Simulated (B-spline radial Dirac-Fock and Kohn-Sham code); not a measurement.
**What relativity does to the binding energies of Po**

System: the Po atom, configuration [Xe] 4f14 5d10 6s2 6p4.

Both columns are ΔSCF binding energies of the configuration average from a B-spline atomic structure program: non-relativistic Hartree-Fock with a point nucleus, and Dirac-Fock with a finite nucleus and the Coulomb interaction alone, averaged over the two j levels with weights 2j+1.

| shell | Hartree-Fock (eV) | Dirac-Fock (eV) | shift (eV) | shift (%) |
| --- | --- | --- | --- | --- |
| 1s | 83615.4 | 93638.5 | +10023.16 | +11.99 |
| 2s | 14296.0 | 17012.2 | +2716.24 | +19.00 |
| 2p | 13756.7 | 14678.3 | +921.52 | +6.70 |
| 3s | 3498.3 | 4183.5 | +685.18 | +19.59 |
| 3p | 3240.6 | 3499.6 | +259.00 | +7.99 |
| 3d | 2764.7 | 2738.3 | -26.32 | -0.95 |
| 4s | 830.3 | 1006.1 | +175.78 | +21.17 |
| 4p | 714.9 | 776.3 | +61.47 | +8.60 |
| 4d | 502.6 | 491.9 | -10.73 | -2.13 |
| 4f | 211.7 | 187.1 | -24.62 | -11.63 |
| 5s | 157.5 | 191.6 | +34.06 | +21.63 |
| 5d | 44.12 | 39.00 | -5.13 | -11.62 |
| 6s | 17.24 | 21.09 | +3.85 | +22.34 |
| 6p | 8.53 | 8.58 | +0.05 | +0.59 |

Relativity binds 1s, 2s, 2p, 3s, 3p, 4s, 4p, 5s, 6s, 6p more strongly, among those listed most of all 6s in relative terms, and 3d, 4d, 4f, 5d more weakly, because the contracted s and p shells screen the nucleus better.

Values without a named source are computed, but for edge energies of neutral atoms, which are taken from tables.
